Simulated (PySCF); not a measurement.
A calculated (PBE, PySCF 2.14, cc-pVDZ-X2C, scalar relativity by spin-free X2C-1e) atom or ion has these occupied shells.

```
shell  electrons  orbital energy (eV)  rms radius, mean of both spins (bohr)
 1s α          1            -134706.3                                 0.0138
 1s β          1            -134706.2                                 0.0138
 2s α          1             -25809.6                                 0.0561
 2s β          1             -25809.6                                 0.0561
 2p α          3             -21173.5                                 0.0538
 2p β          3             -21173.4                                 0.0538
 3s α          1              -6654.8                                  0.143
 3s β          1              -6654.1                                  0.143
 3p α          3              -5379.9                                  0.150
 3p β          3              -5379.2                                  0.150
 3d α          5              -4282.8                                  0.138
 3d β          5              -4282.2                                  0.138
 4s α          1              -1762.1                                  0.307
 4s β          1              -1761.6                                  0.307
 4p α          3              -1343.4                                  0.333
 4p β          3              -1343.0                                  0.333
 4d α          5              -930.77                                  0.348
 4d β          5              -930.35                                  0.348
 4f α          7              -521.91                                  0.341
 4f β          7              -521.26                                  0.341
 5s α          1              -407.70                                  0.625
 5s β          1              -405.59                                  0.625
 5p α          3              -273.55                                  0.704
 5p β          3              -270.89                                  0.704
 5d α          5              -135.03                                  0.823
 5d β          5              -131.88                                  0.823
 6s α          1              -63.285                                   1.37
 6s β          1              -60.486                                   1.37
 6p α          3              -30.941                                   1.71
 6p β          3              -28.930                                   1.71
 5f α          7              -12.161                                   1.26
 5f β          2               -9.501                                   1.26
 7s α          1               -6.172                                   3.83
 7s β          1               -5.615                                   3.83
 7p α          1               -2.332                                   5.43
```

Name the element and its charge.

Cf (californium, neutral), in [Rn] 5f9 7s2 7p1, one real determinant (an excited configuration).
